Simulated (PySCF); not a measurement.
Order these species by their calculated properties.

Each SMILES stands for a single optimised conformer of the isolated species, non-relativistic unless stated; the electronic structure was computed with PySCF and density fitting.

The conformers computed, where there is a choice (atom-mapped SMILES and torsion angles):
- `[CH2:1]=[C:2]1[SiH2:3][O:4][Si@:5]1([Cl:6])[CH:7]=[O:8]`: O4–Si5–C7–O8 160°
- `[CH3:1][C:2]1=[CH:3][CH2:4][CH:5]=[C:6]([C:7]([NH2:8])=[O:9])[CH2:10]1`: C5–C6–C7–N8 176°, H–N8–C7–C6 -5°, H–N8–C7–C6 -178°
- `[CH3:1][C:2](=[O:3])[NH:4][C@:5]12[CH2:6][C@@H:7]3[C@H:8]([CH2:9]1)[C@H:10]23`: C1–C2–N4–C5 180°, C2–N4–C5–C6 -174°
- `[N:1]#[C:2][CH2:3][SiH2:4][CH2:5][SiH2:6][S:7][SiH3:8]`: C2–C3–Si4–C5 -49°, C3–Si4–C5–Si6 -43°, Si4–C5–Si6–S7 -41°, C5–Si6–S7–Si8 -171°
- `[CH2:1]=[CH:2][C@@H:3]([CH3:4])[NH:5][c:6]1[cH:7][cH:8][o:9][cH:10]1`: C1–C2–C3–C4 7°, C2–C3–N5–C6 165°, C3–N5–C6–C7 159°
- `[CH3:1][CH2:2][C:3]1=[CH:4][PH2+:5]1`: C1–C2–C3–C4 -128°
- `[SH:1][c:2]1[cH:3][cH:4][s:5][cH:6]1`: H–S1–C2–C3 0°
- `[CH3:1][C:2]([F:3])([F:4])[C:5](=[O:6])[O:7][CH2:8][F:9]`: C1–C2–C5–O6 64°, C2–C5–O7–C8 176°, C5–O7–C8–F9 -87°
- `[CH3:1][C@@H:2]([C:3](=[O:4])[SiH3:5])[S@@:6]([CH3:7])=[O:8]`: C1–C2–C3–O4 -154°, C1–C2–S6–C7 172°
- `[CH3:1][CH2:2][Si@@H:3]([Cl:4])[C@@H:5]([CH3:6])[O:7][CH3:8]`: C1–C2–Si3–Cl4 179°, C2–Si3–C5–C6 -53°, Si3–C5–O7–C8 164°

The conformers of `C[C@@H]1C[C@@H](Cl)C[C@@H](CF)C1` aren't listed.

Question: Rank by HOMO energy, lowest first (PBE0/pcSseg-1 at GFN2-xTB geometries).
A. `CC1=CCC=C(C(N)=O)C1`
B. `C=C1[SiH2]O[Si@]1(Cl)C=O`
C. `C[C@@H]1C[C@@H](Cl)C[C@@H](CF)C1`
D. `[SiH3]S[SiH2]C[SiH2]CC#N`
E. `CC(=O)N[C@]12C[C@@H]3[C@H](C1)[C@@H]32`

Answer: C (-8.23 eV), D (-7.45 eV), B (-7.13 eV), E (-6.98 eV), A (-6.87 eV).

Question: Rank by smallest rotational constant, lowest first (GFN2-xTB).
A. `CCC1=C[PH2+]1`
B. `CC(F)(F)C(=O)OCF`
C. `SC1=CSC=C1`
D. `C=C[C@@H](C)NC1=COC=C1`

Answer: D (0.615 GHz), B (0.920 GHz), C (1.249 GHz), A (2.116 GHz).

Question: Rank by dipole moment, lowest first (PBE0/pcSseg-1 at GFN2-xTB geometries).
A. `CC(=O)N[C@]12C[C@@H]3[C@H](C1)[C@@H]32`
B. `C[C@@H](C(=O)[SiH3])[S@@](C)=O`
C. `C=C1[SiH2]O[Si@]1(Cl)C=O`
D. `[SiH2](CC#N)C[SiH2]S[SiH3]`
E. `C=C[C@@H](C)Nc1ccoc1`
F. `C([Si@@H](Cl)[C@H](OC)C)C`

Answer: E (1.67 D), F (2.09 D), B (2.75 D), D (2.95 D), A (3.45 D), C (3.75 D).

Question: Rank by HOMO–LUMO gap, lowest first (PBE0/pcSseg-1 at GFN2-xTB geometries).
A. `CC1=CCC=C(C(N)=O)C1`
B. `C=C1[SiH2]O[Si@]1(Cl)C=O`
C. `CC[Si@@H](Cl)[C@@H](C)OC`
D. `C=C[C@@H](C)Nc1ccoc1`
E. `CC(=O)N[C@]12C[C@@H]3[C@H](C1)[C@@H]32`
F. `N#CC[SiH2]C[SiH2]S[SiH3]`
G. `C[C@@H]1C[C@@H](Cl)C[C@@H](CF)C1`

Answer: B (5.02 eV), D (5.81 eV), A (6.23 eV), F (7.16 eV), E (7.73 eV), C (8.35 eV), G (8.94 eV).

Question: Give the two extremes of that set in kcal/mol.

Answer: `C=C1[SiH2]O[Si@]1(Cl)C=O`: 116 kcal/mol; `C[C@@H]1C[C@@H](Cl)C[C@@H](CF)C1`: 206 kcal/mol.

Time and hardware: 11 timed runs behind this (inputs of 10 to 24 atoms) needed 9.2 to 64 s of wall time each (median 46 s), on one thread of various Arm Neoverse and Intel Xeon processors (where recorded). Some hosts were shared, so the times are rough.
